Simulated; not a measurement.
Computed with frozen-core CCSD(T)/cc-pVTZ // r2SCAN-D4/def2-TZVP. The geometry is that of the parent before the electron was removed. Warnings of the run: other_roots.

Input:
```yaml
crystal:
  periodic: [false, false, false]
  atoms:
    - { symbol: O, position_ang: [0.000199, 0.010951, -1.188808] }
    - { symbol: Si, position_ang: [-1.180857, -0.047333, -0.000634] }
    - { symbol: O, position_ang: [-0.000218, -0.010483, 1.188811] }
    - { symbol: Si, position_ang: [1.180853, 0.047454, 0.000634] }
    - { symbol: H, position_ang: [-2.06761, 1.136477, 0.009884] }
    - { symbol: H, position_ang: [-1.969309, -1.29879, -0.012054] }
    - { symbol: H, position_ang: [1.969874, 1.29852, 0.012053] }
    - { symbol: H, position_ang: [2.06707, -1.136795, -0.009886] }
basis:
  gaussian: { orbitals: cc-pVTZ }
correlation:
  method: ccsd_t
total_charge: 1
magnetization:
  spin_polarized: true
  initial_magnetization: 1
```

Output:

```
WARN dft: RAYON_NUM_THREADS=2 ignored (pool sized by the plan → 2); use --threads N
Functional definition: HF
1070 factors; integrals over basis functions are off by at most 1.2e-3 eV
mean field evaluation 1: about -19847.7117 eV, gradient 5.0e1 eV
mean field evaluation 2: about -19847.7352 eV, gradient 5.0e1 eV
mean field evaluation 4: about -19857.1500 eV, gradient 2.9e0 eV
mean field evaluation 8: about -19857.2934 eV, gradient 1.7e-1 eV
mean field evaluation 16: about -19857.2942 eV, gradient 3.6e-3 eV
mean field evaluation 32: about -19858.2131 eV, gradient 2.7e-3 eV
mean field evaluation 64: about -19858.2131 eV, gradient 2.6e-6 eV
mean field evaluation 96: about -19857.6075 eV, gradient 3.6e-2 eV
mean field evaluation 128: about -19857.6075 eV, gradient 3.6e-2 eV
mean field evaluation 160: about -19857.2041 eV, gradient 1.2e-1 eV
mean field evaluation 192: about -19857.6075 eV, gradient 8.7e-4 eV
mean field evaluation 224: about -19855.6147 eV, gradient 6.1e-2 eV
mean field evaluation 256: about -19857.2043 eV, gradient 3.7e-3 eV
mean field evaluation 288: about -19855.6150 eV, gradient 1.6e-1 eV
mean field evaluation 320: about -19856.9581 eV, gradient 6.7e0 eV
mean field evaluation 352: about -19855.4273 eV, gradient 1.3e-1 eV
mean field evaluation 384: about -19857.6075 eV, gradient 4.1e-3 eV
mean field evaluation 416: about -19855.4277 eV, gradient 3.7e-3 eV
mean field -19858.21307755 eV, -729.7758702199 hartree, gradient 6.6e-6 eV, S^2 0.763501; 15 other end points of the search recorded, 0 dependent functions left out
determinant -19858.21307755 eV, -729.7758702199 hartree, with singles and doubles -19877.14034592 eV, -730.4714345029 hartree
determinant -19857.60747657 eV, -729.7536147941 hartree, with singles and doubles -19876.79398136 eV, -730.4587058403 hartree
determinant -19857.29420888 eV, -729.7421024190 hartree, with singles and doubles -19877.32029351 eV, -730.4780474547 hartree
determinant -19857.20432808 eV, -729.7387993605 hartree, with singles and doubles -19876.44807289 eV, -730.4459939381 hartree
determinant -19855.61476297 eV, -729.6803839202 hartree, with singles and doubles -19875.34650162 eV, -730.4055119407 hartree
determinant -19855.42763938 eV, -729.6735072550 hartree, with singles and doubles -19875.14825712 eV, -730.3982265897 hartree
determinant -19858.21307755 eV, -729.7758702199 hartree, with singles and doubles -19876.98118424 eV, -730.4655854192 hartree
determinant -19857.60747657 eV, -729.7536147941 hartree, with singles and doubles -19876.60594967 eV, -730.4517958031 hartree
determinant -19857.29420888 eV, -729.7421024190 hartree, with singles and doubles -19877.14024437 eV, -730.4714307712 hartree
determinant -19858.21307755 eV, -729.7758702199 hartree, with singles and doubles -19877.13936342 eV, -730.4713983966 hartree
determinant -19857.60747657 eV, -729.7536147941 hartree, with singles and doubles -19876.60661369 eV, -730.4518202053 hartree
determinant -19857.29420888 eV, -729.7421024190 hartree, with singles and doubles -19877.14054636 eV, -730.4714418688 hartree
12 core orbitals not correlated
reference -19857.29420888 eV, -729.7421024190 hartree; 12, 11 occupied and 160, 161 virtual orbitals, 1070 factors
second order -19.32138610 eV of doubles, -0.00000000 eV of singles
cycle   1  -19.07911434 eV  change   -1.6e-1 eV  update   1.1e-1
cycle   2  -19.68885543 eV  change   -6.1e-1 eV  update   3.8e-2
cycle   3  -19.85551561 eV  change   -1.7e-1 eV  update   2.0e-2
cycle   4  -19.84617181 eV  change    9.3e-3 eV  update   5.3e-3
cycle   5  -19.84603515 eV  change    1.4e-4 eV  update   2.1e-3
cycle   6  -19.84647159 eV  change   -4.4e-4 eV  update   6.7e-4
cycle   7  -19.84627770 eV  change    1.9e-4 eV  update   2.9e-4
cycle   8  -19.84639161 eV  change   -1.1e-4 eV  update   1.7e-4
cycle   9  -19.84636212 eV  change    2.9e-5 eV  update   8.2e-5
cycle  10  -19.84631991 eV  change    4.2e-5 eV  update   3.2e-5
cycle  11  -19.84634274 eV  change   -2.3e-5 eV  update   1.3e-5
perturbative correction -0.89760515 eV, -0.0329863810 hartree
WARN: these amplitudes may be one of several solutions (largest doubles amplitude 0.05, level shift 0.94 eV)
Total energy: -19878.03815678 eV, -730.5044284433 hartree
```

Cost: roughly 26 core-minutes.
